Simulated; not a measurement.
Reactions of C2H7AlBF, SMILES `[CH3][AlH][B](C)F`.

Gas-phase electronic energies from the program, PBE0-D4/def2-TZVP geometries. CCSD(T)/CBS adds triple-zeta CCSD(T) − MP2 to the extrapolated MP2 energy (def2 sets, frozen cores). This one scheme is used for every species. def2 core potentials past Kr. For Br, I, Se, Sn outer-core shells are correlated without core-valence functions, which leaves a few kJ/mol of doubt a bond. Scalar relativity is left out up to krypton. One conformer a species, not always the lowest. Close contacts that the SMILES don't draw, and that count in the energies: H···Al 1.94 Å in `B[Se][AlH][CH3]`.

(1) Order these by ΔE at CCSD(T)/CBS, lowest first. (An estimate is asked.)
A. `[CH3][AlH][B](C)F` + `[SH][SnH3]` → `[CH3][AlH][SH]` + `C[B](F)[SnH3]`
B. `[CH3][AlH][B](C)F` + `B[SeH]` → `B[Se][AlH][CH3]` + `CBF`
C. `[CH3][AlH][B](C)F` + `BC1CC1` → `[CH3][AlH][CH]1CC1` + `BB(C)F`
D. `[CH3][AlH][B](C)F` + H₂O → `[CH3][AlH][OH]` + `CBF`
E. `[CH3][AlH][B](C)F` + `C=CCI` → `[CH3][AlH][I]` + `C=CCB(C)F`
F. `[CH3][AlH][B](C)F` + HBr → `[CH3][AlH][Br]` + `CBF`

Largest T1 diagnostic: 0.014, for `B[Se][AlH][CH3]`.

Results:

(1) E (-255.1 kJ/mol), F (-221.5 kJ/mol), D (-188.6 kJ/mol), B (-177.6 kJ/mol), A (-98.4 kJ/mol), C (+6.4 kJ/mol).

Wall times of runs on species here: PBE0-D4/def2-TZVP vibrational analysis (12 runs), 0.8 s to 2.8 min each. They ran on 2 to 4 threads of various AMD EPYC, Arm Neoverse and Intel Xeon processors (where recorded). Some shared hosts; development build.
